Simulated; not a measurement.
# Which method gave which barrier?

Saddle point of CH₈BNO₂, closed shell (CH₆BNO₂ ([CH3][NH][B]([OH])[OH]) + H₂ → BH₃O₂ ([OH][BH][OH]) + CH₅N ([CH3][NH2]) (still joined by a long B–N bond); bonds formed: B1–H7, N2–H6; bonds broken: H6–H7; bonds weakened to dative contacts: B1–N2), PBE0-D4/def2-TZVP structure:

B1  (-0.053, 0.881, -0.394)
N2  (-0.291, -0.162, 0.754)
C3  (-0.067, -1.572, 0.520)
O4  (0.214, 0.457, -1.695)
O5  (-0.916, 1.952, -0.222)
H6  (0.778, 0.570, 0.851)
H7  (1.295, 1.239, 0.226)
H8  (-1.109, 0.052, 1.309)
H9  (0.943, -1.717, 0.123)
H10  (-0.130, -2.135, 1.453)
H11  (-0.772, -1.997, -0.200)
H12  (0.957, -0.141, -1.775)
H13  (-0.848, 2.572, -0.950)
(Å)

Computed with an electronic-structure code (basis: def2-TZVPP, with def2-QZVPP for the basis limit); correlated methods freeze the cores. Extrapolation: Hartree–Fock as exp(−7.88 √X), correlation as X^−2.97. Four methods, as single points on the PBE0-D4 structures, gave these electronic barriers from the start structure: 194.7, 205.9, 215.0, 271.8 kJ/mol.

Task: The methods were, in alphabetical order, BLYP-D4, CCSD(T), HF, r2SCAN-D4. Which gave which? (Judge from chemistry; the calculation decides.)

Result: The calculation gives: r2SCAN-D4 194.7; BLYP-D4 205.9; CCSD(T) 215.0; HF 271.8 kJ/mol. For comparison, CCSD(T) at an estimated basis limit (MP2 extrapolated from triple and quadruple zeta, plus CCSD(T) − MP2 in triple zeta) gives 216.1 kJ/mol.

T1 diagnostic: at most 0.012.

Labels in which every atom is bracketed show which atoms are joined, not bond orders.

For scale, one of the runs: CCSD(T)/def2-TZVPP, 267 basis functions, launched by `dft run in.yaml --threads 8 --pin off --events-out ev --progress --plain --max-ram 19148MiB`. The run took 69 s on 8 CPU threads of a Oxide Virtual Turin-like (shared host), with 7.4 GiB of host memory at its peak.
